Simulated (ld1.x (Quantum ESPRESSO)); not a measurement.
# Building the PAW potential for Pb (LDA (PZ), fully relativistic).

ld1.x (Quantum ESPRESSO) 7.5 was run on this input:

```
&input
   title='Pb', zed=82., rel=2, dft='PZ', iswitch=3,
   config='[Xe] 4f14 5d10 6s2 6p1.5', rel_dist='average',
   nld=5, rlderiv=2.45, eminld=-4.0, emaxld=5.0, deld=0.02
 /
 &inputp
   pseudotype=3, lpaw=.true., tm=.true., lloc=-1, rcloc=1.05,
   nlcc=.true., rcore=1.20,
   which_augfun='GAUSS', rmatch_augfun=1.05,
   file_pseudopw='Pb.UPF', file_wfcaegen='ae.wfc', file_wfcncgen='nc.wfc', file_beta='beta', file_chi='chi', file_wfcusgen='us.wfc'
 /
6
6S  1  0   2.00   0.00  1.35  1.80  0.0
6S  1  0   0.00  -0.80  1.35  1.80  0.0
6P  2  1   1.50   0.00  1.70  2.25  0.0
6P  2  1   0.00   2.95  1.70  2.25  0.0
5D  3  2  10.00   0.00  1.00  1.20  0.0
5D  3  2   0.00  -1.00  1.00  1.20  0.0
 &test
   configts(1)='5d10 6s2 6p1.5'
 /
```

Command:

```bash
ld1.x < Pb.in > Pb.out
```

Output (shortened: banner, matrices, multipoles, cross overlaps and the repeated all-electron block are left out):

```
[... start of the log left out ...]

     Wfc 6S LC norm =  0.99989685 SC norm =  0.00010020 missing  0.00000296
     Speed at rcutus      1.028 a.u.,  v/c =  0.007501,  (v/c)^2 =  0.00005627

     Wfc 6P LC norm =  0.99993758 SC norm =  0.00006214 missing  0.00000028
     Speed at rcutus      0.725 a.u.,  v/c =  0.005289,  (v/c)^2 =  0.00002797

     Wfc 6P LC norm =  0.99995291 SC norm =  0.00004153 missing  0.00000555
     Speed at rcutus      0.674 a.u.,  v/c =  0.004918,  (v/c)^2 =  0.00002419

     Wfc 5D LC norm =  0.99967312 SC norm =  0.00032682 missing  0.00000006
     Speed at rcutus      2.350 a.u.,  v/c =  0.017151,  (v/c)^2 =  0.00029415

     Wfc 5D LC norm =  0.99969562 SC norm =  0.00030350 missing  0.00000088
     Speed at rcutus      2.375 a.u.,  v/c =  0.017333,  (v/c)^2 =  0.00030043
      Wfc-us  6S rcutus= 1.810  Estimated cut-off energy=    13.04 Ry
      Wfc-us  6S rcutus= 1.810  Estimated cut-off energy=    13.45 Ry
      Wfc-us  6P rcutus= 2.267  Estimated cut-off energy=    14.45 Ry
      Wfc-us  6P rcutus= 2.267  Estimated cut-off energy=    14.00 Ry
      Wfc-us  6P rcutus= 2.267  Estimated cut-off energy=    46.36 Ry
      Wfc-us  6P rcutus= 2.267  Estimated cut-off energy=    20.46 Ry
      Wfc-us  5D rcutus= 1.213  Estimated cut-off energy=    77.03 Ry
      Wfc-us  5D rcutus= 1.213  Estimated cut-off energy=    76.63 Ry
      Wfc-us  5D rcutus= 1.213  Estimated cut-off energy=    79.09 Ry
      Wfc-us  5D rcutus= 1.213  Estimated cut-off energy=    78.14 Ry

     Required augmentation: GAUSS   radius:    1.050000
     Message from routine us2paw:
     GAUSS augmentation functions are ususally harder than BESSEL; use BESSEL instead unless you have discontinuity in local potential

 %%%%%%%%%%%%%%%%%%%%%%%%%%%%%%%%%%%%%%%%%%%%%%%%%%%%%%%%%%%%%%%%%%%%%%%%%%%%%%
     Error in routine new_paw_hamiltonian (1):
     negative rho
 %%%%%%%%%%%%%%%%%%%%%%%%%%%%%%%%%%%%%%%%%%%%%%%%%%%%%%%%%%%%%%%%%%%%%%%%%%%%%%

     stopping ...
```

The run stopped because the spherical valence density built from the smooth waves and the augmentation charge turned negative at some radius.

The run took about 0.2 s on one core of a shared server CPU.
